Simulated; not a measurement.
Someone proposes this structure and relaxes it. Ge(Me)4 (intended: SMILES [CH3][Ge]([CH3])([CH3])[CH3]), every atom displaced at random, sigma 0.10 A.

```xyz
17

C     -0.1236    -0.9886    -1.6480
Ge     0.0945     0.0026     0.2184
C     -0.0501     1.8790    -0.5794
C     -1.3970    -0.3078     1.2910
C      1.8678    -0.4281     0.7293
H     -1.1364    -0.9385    -2.2201
H     -0.1029    -1.9896    -1.4785
H      0.5645    -0.6732    -2.3053
H      0.3942     2.5426     0.5392
H     -1.2473     2.1905    -0.6086
H      0.5274     2.0243    -1.4160
H     -2.5485    -0.3702     0.8349
H     -1.5691    -1.6872     1.7178
H     -1.4683     0.1452     2.1375
H      1.9094    -1.2959     0.9835
H      2.4899    -0.0992     0.1051
H      1.7954    -0.0060     1.6993
```
Charge 0, spin multiplicity 1.

Calculation: PBE0/def2-TZVP, restricted.

After 11 energy evaluations the energy has fallen by 138.6 kcal/mol and the intended bonds are there. Against the start: Newly counted as bonds: C3–H9 (1.37 → 1.09 Å), C4–H13 (1.45 → 1.09 Å). The end point (Td): minimum.

Final geometry:
```xyz
17

C     -0.2199    -1.0422    -1.6463
Ge    -0.0001    -0.0002    -0.0001
C     -0.1097     1.9124    -0.4174
C     -1.4180    -0.4746     1.2682
C      1.7476    -0.3956     0.7955
H     -1.1879    -0.8354    -2.1073
H     -0.1633    -2.1122    -1.4360
H      0.5618    -0.7941    -2.3673
H      0.0138     2.5124     0.4866
H     -1.0781     2.1558    -0.8591
H      0.6704     2.1979    -1.1260
H     -2.4018    -0.2645     0.8434
H     -1.3732    -1.5369     1.5169
H     -1.3161     0.0972     2.1928
H      1.8313    -1.4579     1.0339
H      2.5533    -0.1359     0.1058
H      1.8899     0.1734     1.7166
```

Bonds are judged by distance (1.2 times the sum of covalent radii, 1.32 for bridging hydrogen, 1.5 where pieces are held stiffly; atoms across a flat four-ring of two O, N, S or halogen bridges, and doubly bridged s-block atoms, are not joined).
